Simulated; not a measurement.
Values are calculated unless marked as measured or tabulated.
Q: These are the eigenvalues of the occupied orbitals of an atom or ion with whole-number occupations (eV). Level of theory: Dirac Kohn-Sham, PBE, spin-unpolarised, spherical densities, point nucleus (a radial shooting solver on a logarithmic mesh with Libxc functionals).

orbital  eigenvalue
1s1/2     -132410.5
2s1/2     -25559.42
2p1/2     -24688.76
2p3/2     -19686.25
3s1/2     -6856.579
3p1/2     -6463.193
3p3/2     -5293.915
3d3/2     -4689.060
3d5/2     -4459.708
4s1/2     -2088.736
4p1/2     -1909.209
4p3/2     -1594.893
4d3/2     -1314.827
4d5/2     -1258.074
4f5/2     -889.9268
4f7/2     -874.3843
5s1/2     -764.6933
5p1/2     -691.0402
5p3/2     -607.0590
5d3/2     -496.9709
5d5/2     -483.2188

Which element is it, and in what charge state? The configuration may be excited. Open shells, if any, are shared by 2j + 1.

A: Z = 97, berkelium, charge +19: Bk19+ in [Xe] 4f14 5d10. The list shows which subshells hold electrons but not how many an open one holds; the 1s level, -4866 hartree, gives Z - s = 98.7 by -(Z - s)^2/2, which with screening and relativity narrows Z to a few neighbours, and the depths of the outer levels then fix element, charge and occupations together.

The calculation behind this needed 0.17 s of wall time on one thread (processor not recorded).
